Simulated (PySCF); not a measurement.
B3LYP has the VWN-RPA correlation part, as in Gaussian. 

Computed with B3LYP-D3(BJ)/def2-TZVP in PySCF 2.14.0.

```python
import json, numpy as np
from pyscf import gto, dft
from fastk import lowrank_exchange
atoms = """
C     -1.037821    -0.167634     0.813515
C     -0.068087    -0.010956     0.121996
C      1.036653     0.167555    -0.665798
N      1.969133     0.318253    -1.330768
H     -1.896249    -0.306292     1.425649
"""
def scf(charge, spin, dm0=None):
    mol = gto.M(atom=atoms, basis='def2-tzvp', ecp={}, charge=charge, spin=spin, verbose=4, max_memory=5040)
    mf = dft.KS(mol, xc='b3lyp').density_fit(auxbasis="def2-universal-jkfit")
    mf.disp = 'd3bj'
    mf.grids.level = 3
    mf.conv_tol = 1e-8
    mf.max_cycle = 60
    mf.kernel(dm0)
    if not mf.converged:
        mf = mf.newton().run(mf.mo_coeff, mf.mo_occ).undo_soscf()
    return mf
mf = scf(0, 0)
lowrank_exchange(mf)  # same exchange matrices as the stock routine, built faster for response steps
e, occ = np.ravel(mf.mo_energy), np.ravel(mf.mo_occ)
ev = 27.211386245988
occupied, empty = np.sort(e[occ > 0]) * ev, np.sort(e[occ == 0]) * ev
print("highest occupied levels (eV):", np.round(occupied[-6:], 3))
print("lowest empty levels (eV):", np.round(empty[:6], 3))
res = dict(converged=bool(mf.converged), energy=mf.e_tot, dispersion=float(mf.get_dispersion()) if mf.do_disp() else 0.0, nlc=bool(mf.do_nlc()), nao=mf.mol.nao, cycles=mf.cycles,
           occupied=occupied[-8:].tolist(), empty=empty[:8].tolist(), dipole=mf.dip_moment().tolist(), s2=float(mf.spin_square()[0]),
           mulliken=mf.mulliken_pop(verbose=3)[1].tolist(), meta_lowdin=mf.mulliken_meta(verbose=3)[1].tolist())
mf.grids = dft.gen_grid.Grids(mf.mol).set(level=1).build()  # coarser grid for the response steps
for singlet, n in ((True, 6), (False, 3)):
    td = mf.TDA(); td.singlet = singlet; td.nstates = n; td.conv_tol = 1e-4; td.kernel(); td.analyze(verbose=3)
    res["singlets" if singlet else "triplets"] = dict(e=(td.e * ev).tolist(), converged=np.ravel(td.converged).tolist(), f=td.oscillator_strength().tolist() if singlet else None)
dm = mf.make_rdm1()
res["vertical"] = []
for charge, spin in [(1, 1)]:
    ion = scf(charge, spin, np.array([dm / 2, dm / 2]) if dm.ndim == 2 else dm.sum(0))
    res["vertical"].append(dict(charge=charge, spin=spin, energy=ion.e_tot, converged=bool(ion.converged), s2=float(ion.spin_square()[0]), homo=float(np.ravel(ion.mo_energy)[np.ravel(ion.mo_occ) > 0].max() * ev)))
json.dump(res, open("result.json", "w"))
```

Output (fastk is a local helper that only speeds up exchange builds; the second block of atomic charges is the meta-Löwdin one):

```
nuclear repulsion = 77.2395288525774
number of shells = 48
number of NR pGTOs = 192
number of NR cGTOs = 130
basis = def2-tzvp
ecp = {}

******** <class 'pyscf.df.df_jk.DFRKS'> ********
method = DFRKS
initial guess = minao
damping factor = 0
level_shift factor = 0
DIIS = <class 'pyscf.scf.diis.CDIIS'>
diis_start_cycle = 1
diis_space = 8
diis_damp = 0
SCF conv_tol = 1e-08
SCF conv_tol_grad = None
SCF max_cycles = 60
direct_scf = False
XC library pyscf.dft.libxc version 7.1.2
    S. Lehtola, C. Steigemann, M. J. T. Oliveira, and M. A. L. Marques,  SoftwareX 7, 1–5 (2018)
XC functionals = b3lyp
    P. J. Stephens, F. J. Devlin, C. F. Chabalowski, and M. J. Frisch,  J. Phys. Chem. 98, 11623 (1994)
radial grids:
    Treutler-Ahlrichs [JCP 102, 346 (1995); DOI:10.1063/1.469408] (M4) radial grids

becke partition: Becke, JCP 88, 2547 (1988); DOI:10.1063/1.454033
grids dens level: 3
symmetrized grids: False
small_rho_cutoff = 0
Initial guess from minao.
tot grids = 66064
******** <class 'pyscf.df.df.DF'> ********
auxbasis = def2-universal-jkfit
Calc dispersion correction with DFTD3.
Parameters: xc=b3lyp, version=d3bj, atm=False
init E= -170.179990705447
  HOMO = -0.335179210294102  LUMO = -0.10531796220278  gap/eV = 6.25484
cycle= 1 E= -169.605062995001  delta_E= 0.575  |g|= 0.423  |ddm|= 3.44
  HOMO = -0.289511650903871  LUMO = -0.0449048457018689  gap/eV = 6.65609
cycle= 2 E= -169.458573435178  delta_E= 0.146  |g|= 0.904  |ddm|=  2.7
  HOMO = -0.307202168784864  LUMO = -0.0584178188524892  gap/eV = 6.76977
cycle= 3 E= -169.641540340676  delta_E= -0.183  |g|= 0.157  |ddm|= 2.17
  HOMO = -0.325820633267021  LUMO = -0.0705716571544028  gap/eV = 6.94568
cycle= 4 E= -169.647151889682  delta_E= -0.00561  |g|= 0.0429  |ddm|= 0.165
  HOMO = -0.324038499121966  LUMO = -0.0690361228344967  gap/eV = 6.93897
cycle= 5 E= -169.647486562994  delta_E= -0.000335  |g|= 0.0265  |ddm|= 0.083
  HOMO = -0.323206086734468  LUMO = -0.0680804310340595  gap/eV = 6.94232
cycle= 6 E= -169.647669507777  delta_E= -0.000183  |g|= 0.00641  |ddm|= 0.0209
  HOMO = -0.323008890736106  LUMO = -0.067839054582109  gap/eV = 6.94352
cycle= 7 E= -169.647678595013  delta_E= -9.09e-06  |g|= 0.000892  |ddm|= 0.00552
  HOMO = -0.323120006406603  LUMO = -0.0679485081000929  gap/eV = 6.94357
cycle= 8 E= -169.647678783539  delta_E= -1.89e-07  |g|= 8.15e-05  |ddm|= 0.00168
  HOMO = -0.323110949621029  LUMO = -0.0679370642883248  gap/eV = 6.94364
cycle= 9 E= -169.647678785298  delta_E= -1.76e-09  |g|= 2.03e-05  |ddm|= 0.000165
  HOMO = -0.323112312233619  LUMO = -0.0679385004342328  gap/eV = 6.94363
Extra cycle  E= -169.647678784814  delta_E= 4.84e-10  |g|= 5.16e-05  |ddm|= 0.000117
converged SCF energy = -169.647678784814
highest occupied levels (eV): [-15.506 -11.271 -11.271 -10.804  -8.792  -8.792]
lowest empty levels (eV): [-1.849 -1.849  1.147  1.66   3.138  3.139]
Calc dispersion correction with DFTD3.
Parameters: xc=b3lyp, version=d3bj, atm=False
Dipole moment(X, Y, Z, Debye): -3.12490, -0.50491,  2.22838
 ** Mulliken atomic charges  **
charge of    0C =     -0.08983
charge of    1C =      0.04062
charge of    2C =     -0.21384
charge of    3N =      0.04326
charge of    4H =      0.21979
 ** Mulliken atomic charges  **
charge of    0C =     -0.09808
charge of    1C =     -0.04178
charge of    2C =      0.12281
charge of    3N =     -0.17421
charge of    4H =      0.19126
tot grids = 23136

******** <class 'pyscf.tdscf.rks.TDA'> for <class 'pyscf.df.df_jk.DFRKS'> ********
nstates = 6 singlet
deg_eia_thresh = 1.000e-03
wfnsym = None
conv_tol = 0.0001
eigh lindep = 1e-12
eigh level_shift = 0
eigh max_cycle = 100

Excitation energies (eV)
[5.25024372 5.40893037 5.40893773 7.65895126 7.88586768 7.88587413]

** Singlet excitation energies and oscillator strengths **
Excited State   1:      5.25024 eV    236.15 nm  f=0.0000
Excited State   2:      5.40893 eV    229.22 nm  f=0.0000
Excited State   3:      5.40894 eV    229.22 nm  f=0.0000
Excited State   4:      7.65895 eV    161.88 nm  f=0.0000
Excited State   5:      7.88587 eV    157.22 nm  f=0.0000
Excited State   6:      7.88587 eV    157.22 nm  f=0.0000

******** <class 'pyscf.tdscf.rks.TDA'> for <class 'pyscf.df.df_jk.DFRKS'> ********
nstates = 3 triplet
deg_eia_thresh = 1.000e-03
wfnsym = None
conv_tol = 0.0001
eigh lindep = 1e-12
eigh level_shift = 0
eigh max_cycle = 100

Excitation energies (eV)
[4.23849676 4.63652864 4.63653325]

** Triplet excitation energies and oscillator strengths **
Excited State   1:      4.23850 eV    292.52 nm  f=0.0000
Excited State   2:      4.63653 eV    267.41 nm  f=0.0000
Excited State   3:      4.63653 eV    267.41 nm  f=0.0000

nuclear repulsion = 77.2395288525774
number of shells = 48
number of NR pGTOs = 192
number of NR cGTOs = 130
basis = def2-tzvp
ecp = {}

******** <class 'pyscf.df.df_jk.DFUKS'> ********
method = DFUKS
initial guess = minao
damping factor = 0
level_shift factor = 0
DIIS = <class 'pyscf.scf.diis.CDIIS'>
diis_start_cycle = 1
diis_space = 8
diis_damp = 0
SCF conv_tol = 1e-08
SCF conv_tol_grad = None
SCF max_cycles = 60
direct_scf = False
number electrons alpha = 13  beta = 12
XC library pyscf.dft.libxc version 7.1.2
    S. Lehtola, C. Steigemann, M. J. T. Oliveira, and M. A. L. Marques,  SoftwareX 7, 1–5 (2018)
XC functionals = b3lyp
    P. J. Stephens, F. J. Devlin, C. F. Chabalowski, and M. J. Frisch,  J. Phys. Chem. 98, 11623 (1994)
radial grids:
    Treutler-Ahlrichs [JCP 102, 346 (1995); DOI:10.1063/1.469408] (M4) radial grids

becke partition: Becke, JCP 88, 2547 (1988); DOI:10.1063/1.454033
grids dens level: 3
symmetrized grids: False
small_rho_cutoff = 0
tot grids = 66064
******** <class 'pyscf.df.df.DF'> ********
auxbasis = def2-universal-jkfit
Calc dispersion correction with DFTD3.
Parameters: xc=b3lyp, version=d3bj, atm=False
init E= -169.647678784814
  alpha nocc = 13  HOMO = -0.323111268411634  LUMO = -0.0679379392482882

WARN: beta  nocc = 12  HOMO -0.32311144278189 >= LUMO -0.323111268411634

WARN: HOMO -0.323111268411634 >= LUMO -0.323111268411634

cycle= 1 E= -169.193974407192  delta_E= 0.454  |g|= 0.217  |ddm|= 0.396
  alpha nocc = 13  HOMO = -0.660309880155253  LUMO = -0.382735505995901
  beta  nocc = 12  HOMO = -0.653397050247719  LUMO = -0.584567621452187
  HOMO = -0.653397050248  LUMO = -0.584567621452  gap/eV = 1.87294
cycle= 2 E= -169.209350614699  delta_E= -0.0154  |g|= 0.182  |ddm|= 0.899
  alpha nocc = 13  HOMO = -0.610274615941117  LUMO = -0.337537540774323
  beta  nocc = 12  HOMO = -0.602707918241489  LUMO = -0.529998920698954
  HOMO = -0.602707918241  LUMO = -0.529998920699  gap/eV = 1.97851
cycle= 3 E= -169.221690406625  delta_E= -0.0123  |g|= 0.0928  |ddm|= 0.219
  alpha nocc = 13  HOMO = -0.60675062605899  LUMO = -0.332453713178385
  beta  nocc = 12  HOMO = -0.599064769967374  LUMO = -0.525057122255848
  HOMO = -0.599064769967  LUMO = -0.525057122256  gap/eV = 2.01385
cycle= 4 E= -169.226134995029  delta_E= -0.00444  |g|= 0.0376  |ddm|= 0.0987
  alpha nocc = 13  HOMO = -0.604789772756209  LUMO = -0.329546471360699
  beta  nocc = 12  HOMO = -0.596750629752467  LUMO = -0.521145107477064
  HOMO = -0.596750629752  LUMO = -0.521145107477  gap/eV = 2.05733
cycle= 5 E= -169.226771297153  delta_E= -0.000636  |g|= 0.0211  |ddm|= 0.0483
  alpha nocc = 13  HOMO = -0.604446359809449  LUMO = -0.329190610959389
  beta  nocc = 12  HOMO = -0.596147293177939  LUMO = -0.519666304178347
  HOMO = -0.596147293178  LUMO = -0.519666304178  gap/eV = 2.08115
cycle= 6 E= -169.226974886324  delta_E= -0.000204  |g|= 0.00626  |ddm|= 0.015
  alpha nocc = 13  HOMO = -0.604545103699343  LUMO = -0.329112598345566
  beta  nocc = 12  HOMO = -0.596067659673086  LUMO = -0.519334577676869
  HOMO = -0.596067659673  LUMO = -0.519334577677  gap/eV = 2.08801
cycle= 7 E= -169.226997344583  delta_E= -2.25e-05  |g|= 0.00379  |ddm|= 0.00566
  alpha nocc = 13  HOMO = -0.604931613943269  LUMO = -0.329232566311719
  beta  nocc = 12  HOMO = -0.596156726672401  LUMO = -0.519170041261898
  HOMO = -0.596156726672  LUMO = -0.519170041262  gap/eV = 2.09491
cycle= 8 E= -169.227012358515  delta_E= -1.5e-05  |g|= 0.000799  |ddm|= 0.00499
  alpha nocc = 13  HOMO = -0.604982504500885  LUMO = -0.329141661712445
  beta  nocc = 12  HOMO = -0.596065862210235  LUMO = -0.519101510064946
  HOMO = -0.59606586221  LUMO = -0.519101510065  gap/eV = 2.09431
cycle= 9 E= -169.227013544858  delta_E= -1.19e-06  |g|= 0.000253  |ddm|= 0.0017
  alpha nocc = 13  HOMO = -0.604988821256085  LUMO = -0.329118221988417
  beta  nocc = 12  HOMO = -0.596022135534529  LUMO = -0.519087677402428
  HOMO = -0.596022135535  LUMO = -0.519087677402  gap/eV = 2.09349
cycle= 10 E= -169.227013679531  delta_E= -1.35e-07  |g|= 0.000108  |ddm|= 0.000562
  alpha nocc = 13  HOMO = -0.605003887172672  LUMO = -0.329113963522222
  beta  nocc = 12  HOMO = -0.596016937614277  LUMO = -0.519092618748754
  HOMO = -0.596016937614  LUMO = -0.519092618749  gap/eV = 2.09322
cycle= 11 E= -169.227013703931  delta_E= -2.44e-08  |g|= 3.12e-05  |ddm|= 0.000254
  alpha nocc = 13  HOMO = -0.605000616761687  LUMO = -0.329108893216622
  beta  nocc = 12  HOMO = -0.596009229355975  LUMO = -0.519085949300187
  HOMO = -0.596009229356  LUMO = -0.5190859493  gap/eV = 2.09319
cycle= 12 E= -169.227013707068  delta_E= -3.14e-09  |g|= 1.52e-05  |ddm|= 8.93e-05
  alpha nocc = 13  HOMO = -0.60500420239398  LUMO = -0.32911276063356
  beta  nocc = 12  HOMO = -0.596013023492876  LUMO = -0.519089424686332
  HOMO = -0.596013023493  LUMO = -0.519089424686  gap/eV = 2.09320
Extra cycle  E= -169.227013707414  delta_E= -3.46e-10  |g|= 1.89e-05  |ddm|= 3.07e-05
converged SCF energy = -169.227013707414  <S^2> = 0.76664712  2S+1 = 2.0165784
```

Cost: about 50 core-seconds (a rough figure).
